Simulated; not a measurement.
Am XC, 6 electrons, occupied as [He] 2s2 2p2. Method: non-relativistic Kohn-Sham, TPSS, spin-polarised, spherical densities, point nucleus; open shells are filled with parallel spins first (spin-orbit coupling, left out, can overturn this in heavy ions); meta-GGA in the generalised Kohn-Sham scheme; relativity is left out, which matters for an element this heavy; computed with a radial shooting solver on a logarithmic mesh with Libxc functionals.

Normalised radial functions P(r) = r R(r), r in bohr:

```
   r/bohr * 2s up, o 2s down, + 2p up (the largest magnitude, 4.24, reaches the edge; | marks zero, & curves that meet)
0.0005831                             + &
0.0007777                             +  &
 0.001037                             +   &
 0.001373                             +    &
 0.001831                             +     &
 0.002442                             |+      &
 0.003256                             |+        &
 0.004343                             | +        &
 0.005747                             |  +         &
 0.007665                             |   +         &
  0.01022                             |      +     &
  0.01363                             |         &+
  0.01819                             |   &          +
  0.02406                         &   |                   +
  0.03209              &              |                        +
   0.0428     *o                      |                          +
  0.05709  &                          |                        +
  0.07614      &                      |                 +
   0.1016               &             |         +
   0.1344                       &     |   +
   0.1792                            &|+
```

2s up: eigenvalue -28430 eV, 1 radial node at r = 0.0212 bohr, <r> = 0.0645 bohr, 90 % of the charge inside 0.0983 bohr. 2s down: eigenvalue -28344 eV, 1 radial node at r = 0.0212 bohr, <r> = 0.0646 bohr, 90 % of the charge inside 0.0984 bohr. 2p up: eigenvalue -28134 eV, 0 radial nodes, <r> = 0.0542 bohr, 90 % of the charge inside 0.0868 bohr.

The calculation behind this needed 0.05 s of wall time on one thread (processor not recorded).
